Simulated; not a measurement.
`[SiH3][SiH2]N[SiH2]Cl` + `NC[SiH3]` → `NC([SiH3])[SiH2]Cl` + `N[SiH2][SiH3]`  (formal exchange of groups at the Si–N bond)

Program: an electronic-structure code. Geometries: PBE0-D4/def2-TZVP. ΔE: electronic, gas phase. CCSD(T)/CBS adds triple-zeta CCSD(T) − MP2 to the extrapolated MP2 energy (def2 sets, frozen cores). This one scheme is used for every species. Each species was taken in one conformer, which may not be the lowest.

```tsv
species	MP2/def2-TZVPP energy (Eh)
`[SiH3][SiH2]N[SiH2]Cl`	-1386.35751
`NC[SiH3]`	-385.88570
`NC([SiH3])[SiH2]Cl`	-1135.28593
`N[SiH2][SiH3]`	-636.92953
```

Question: Work out ΔE.

Answer: ΔE = (-1135.28593) + (-636.92953) − (-1386.35751) − (-385.88570) = 0.02775 Eh = +17.4 kcal/mol. CCSD(T)/CBS gives +17.4 kcal/mol.

Largest T1 diagnostic among the species: 0.011.

In def2-TZVPP, CCSD(T) changes the Hartree–Fock value by −3.1 kcal/mol (the triples alone add −0.5 kcal/mol) and MP2 changes it by −3.0 kcal/mol. From PBE to PBE0 (25 % exact exchange), in def2-TZVPP and without D4, ΔE moves by +1.1 kcal/mol.

Wall times of runs on species here: CCSD(T)/def2-TZVPP single point (4 runs), 6.5 s to 15 min each. They ran on 2 to 4 threads of Arm Neoverse V1 or Arm Neoverse V2 (where recorded), plus one NVIDIA H100 GPU for one of the runs. Some shared hosts and GPUs; development build.
